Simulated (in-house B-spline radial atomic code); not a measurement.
Orbital energies and mean radii along the 8-electron series, configuration 1s2 2s2 2p1/2(2) 2p3/2(2). The effective charge is n√(-2ε), a non-relativistic measure. Computed with a B-spline radial code for spherical atoms: Dirac-Hartree-Fock, jj configuration that fills j = l - 1/2 first, finite nuclei.

```csv
ion,Z,energy of 2p3/2 (Eh),mean radius of 2p3/2 (bohr),energy of 2s1/2 (Eh),mean radius of 2s1/2 (bohr),energy of 2p1/2 (Eh),mean radius of 2p1/2 (bohr),energy of 1s1/2 (Eh),mean radius of 1s1/2 (bohr),effective charge of 2p3/2
Au71+,79,-691.13,0.064417,-777.85,0.068768,-762.44,0.056438,-3259.21,0.016833,74.357
Hg72+,80,-710.3,0.063524,-801.69,0.067606,-785.95,0.055425,-3353.59,0.016557,75.382
Tl73+,81,-729.76,0.062653,-826.02,0.066469,-809.95,0.054433,-3449.8,0.016287,76.407
Pb74+,82,-749.48,0.061803,-850.86,0.065356,-834.46,0.053462,-3547.83,0.016022,77.433
Bi75+,83,-769.49,0.060974,-876.23,0.064265,-859.48,0.05251,-3647.74,0.015762,78.46
Po76+,84,-789.78,0.060165,-902.13,0.063198,-885.04,0.051577,-3749.54,0.015508,79.487
At77+,85,-810.34,0.059375,-928.59,0.062151,-911.14,0.050663,-3853.35,0.015258,80.515
Rn78+,86,-831.19,0.058603,-955.58,0.061126,-937.79,0.049765,-3958.97,0.015014,81.544
Fr79+,87,-852.31,0.05785,-983.16,0.060119,-965.01,0.048884,-4066.75,0.014773,82.574
Ra80+,88,-873.72,0.057113,-1011.32,0.059132,-992.82,0.048019,-4176.58,0.014537,83.605
Ac81+,89,-895.41,0.056394,-1040.11,0.058161,-1021.22,0.04717,-4288.63,0.014304,84.636
Th82+,90,-917.38,0.05569,-1069.47,0.057211,-1050.24,0.046335,-4402.61,0.014077,85.668
```

How does the screening of 2p3/2 change?

Z less the effective charge goes from 4.64 at Z = 79 to 4.33 at Z = 90; as the effective charge is taken from the energy by the non-relativistic formula, relativistic binding enters this too.

Timing: 12 timed runs behind this took 0.13 to 0.41 s of wall time each (median 0.18 s), on one thread (processor not recorded).
